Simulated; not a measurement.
Ideal-gas functions of CH₄AlFO₂, SMILES `[OH][AlH][O]CF` at 400 K and 1 bar, from a frequency run at PBE0-D4/def2-TZVP.

Molar mass 94.02 g/mol, point group Cs (symmetry number 1), electronic degeneracy 1, moments of inertia 72.299, 176.306, 245.321 u Å². Harmonic wavenumbers (cm⁻¹, unscaled): 41, 104, 146, 224, 428, 503, 565, 633, 650, 739, 890, 1010, 1168, 1276, 1279, 1445, 1537, 2015, 3031, 3081, 3940.

Use S(trans) = R[1.5 ln M + 2.5 ln T − 1.1517]; rotational temperatures θ = 24.2544 K / I; S(rot) = R[ln(√π/σ · √(T³/θAθBθC)) + 1.5]; for each mode x = 1.438777 ν̃/T, S = R[x/(eˣ − 1) − ln(1 − e⁻ˣ)] and H = RT x/(eˣ − 1); 1 cm⁻¹ = 0.0119627 kJ/mol; R = 8.31446 J/(mol·K).

Task: By hand: the entropy, in J/(mol·K).

Result: Translation 171.6. Rotation: θ = 0.3355, 0.1376, 0.0989 K, giving 114.4. Vibration, mode by mode: 24.24, 16.54, 13.76, 10.33, 5.50, 4.43, 3.72, 3.06, 2.92, 2.27, 1.48, 1.04, 0.66, 0.48, 0.47, 0.29, 0.22, 0.05, 0.00, 0.00, 0.00, in all 91.5. Electronic 0.0. Sum 377.5 J/(mol·K).

Task: By hand: H − E and G − E in kJ/mol, counted from the electronic energy.

Result: Zero-point energy ½ × 24705 × 0.0119627 = 147.8; thermal vibration 18.0; translation, rotation and pV give 4 RT = 13.3. H − E = 179.1 kJ/mol, and G − E = 179.1 − 400 × 377.5/1000 = 28.1 kJ/mol.

Vibration gives 24 % of the entropy, 54.5 J/(mol·K) of it from the modes under 150 cm⁻¹: soft modes count most, and the harmonic formula is weakest for them. The sum counts one conformer and one mirror image; others add a mixing term.

Wall-clock times of runs on this molecule (9 atoms): PBE0-D4/def2-TZVP relaxation, 45 s; PBE0-D4/def2-TZVP vibrational analysis, 2.4 min. They ran on 2 threads of Arm Neoverse V2. The hosts were shared, and the program was a development build.
